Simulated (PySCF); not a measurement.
CH2BF3O. Atoms are numbered in the order given.

```xyz
8

B      0.7643     1.0345     0.0000
C      0.0466    -0.4083     0.0000
F      0.3665    -1.1284    -1.0809
F      0.3665    -1.1284     1.0809
F     -1.3009    -0.2743     0.0000
H      1.9632     1.1321     0.0000
O     -0.0011     2.1264     0.0000
H     -0.9457     1.9143     0.0000
```
Charge 0, spin multiplicity 1.

The structure is a stationary point at PBE0-D3(BJ)/def2-SVP. This is a generated structure with no PubChem entry under its InChIKey; it may be hypothetical. Other conformers were not sampled.

Method: PBE/def2-TZVP run with PySCF.

ESP charges are fitted to the potential on shells at 1.4 to 2.0 van der Waals radii. Atomic charges (e):

| atom | ESP fit | Mulliken | Löwdin | meta-Löwdin |
|---|---|---|---|---|
| B1 | 0.32 | -0.04 | -0.52 | 0.17 |
| C2 | 0.24 | 0.41 | -0.69 | 0.64 |
| F3 | -0.13 | -0.13 | 0.23 | -0.25 |
| F4 | -0.13 | -0.13 | 0.23 | -0.25 |
| F5 | -0.15 | -0.17 | 0.20 | -0.27 |
| H6 | -0.06 | 0.03 | 0.07 | 0.02 |
| O7 | -0.48 | -0.30 | 0.26 | -0.41 |
| H8 | 0.39 | 0.33 | 0.22 | 0.36 |

Computed Mayer and Wiberg (Löwdin basis) orders of the bonds:
```tsv
bond	Mayer	Wiberg
B1–C2	0.97	1.06
C2–F3	1.14	1.78
C2–F4	1.14	1.78
C2–F5	1.09	1.71
B1–H6	0.97	0.89
B1–O7	1.51	2.16
O7–H8	0.85	0.91
```
